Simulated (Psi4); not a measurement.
Here is a job for Psi4.
```
memory 2 GB

molecule {
1 1
C    -0.45593140    1.59021438   -0.29242627
N    -0.24511535    0.31638852    0.42927954
C    -1.30259318   -0.67131569    0.13767971
C     1.13289152   -0.23058456    0.08481430
O     1.25585418   -1.29125638   -0.38702019
H    -0.43899696    1.40769852   -1.36618882
H     0.32074346    2.31103449   -0.04154625
H    -1.42310679    2.01353076   -0.02598417
H    -0.24897950    0.51546674    1.43885552
H    -1.31223610   -0.89196743   -0.92867246
H    -1.11147160   -1.59697448    0.67834891
H    -2.27288452   -0.27783238    0.43159418
H     1.90970456    0.50449036    0.32439139
}

set {
  basis 6-31g*
}

energy('cepa(1)')
print_variables()
```

Question: Predict the MP2 correlation energy from CEPA(1)/6-31G* run with Psi4 1.11.

Answer: -0.7450 Eh

Question: What is the computed number of basis functions (CEPA(1)/6-31G*)?

Answer: 91

Question: Roughly what does it cost on one core?

Answer: roughly 50 core-seconds.
